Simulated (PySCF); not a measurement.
# Shifts of the heteroatoms

Numbering as in the mapped SMILES `[CH3:1]/[CH:2]=[C:3](\[C:4]#[N:5])[C:6]([CH3:7])([CH3:8])[SiH3:9]` (H(Xn): hydrogen on atom n).

Calculated, not measured (PySCF 2.14): geometry from GFN2-xTB, GIAO PBE0/pcSseg-1 shieldings. In vacuum, single conformer, no relativistic terms, one averaged value for each set of equivalent atoms.

Q: Predict the ²⁹Si NMR data.

A: 
```csv
atoms,environment,σ (ppm),δ (ppm)
Si9,"silicon bonded to C, 3 H",397.0,-46.3
```

Shieldings were converted by a linear fit to measured shifts: ²⁹Si: δ = 279.94 − 0.822σ (rms 8.9 ppm, 72 shifts, 25.8 ppm with the 6 outliers that the fit left out vs TMS, solution or neat liquid). Occasional misses reach two or three times the rms, and more in compound classes unlike the fitted ones.

On a 600 MHz spectrometer ²⁹Si resonates near 119.2 MHz, so 1 ppm is 119.2 Hz.

Q: Predict the ¹⁵N NMR data.

A: 
```json
{"atoms": "N5", "environment": "nitrile nitrogen", "σ (ppm)": "-60.0", "δ (ppm)": "-92.8"}
```

Shieldings were converted by a linear fit to measured shifts: ¹⁵N: δ = -148.07 − 0.921σ (rms 6.3 ppm, 71 shifts vs CH3NO2, solution or neat liquid). Occasional misses reach two or three times the rms, and more in compound classes unlike the fitted ones.

On a 600 MHz spectrometer ¹⁵N resonates near 60.8 MHz, so 1 ppm is 60.8 Hz.

Time and hardware: the PBE0/pcSseg-1 NMR shielding run behind this (22 atoms in its input) took 2.3 min of wall time on one thread of Intel Xeon at 2.5 GHz, with a peak memory of 1.1 GiB. The host was shared with other jobs, which can slow a run.
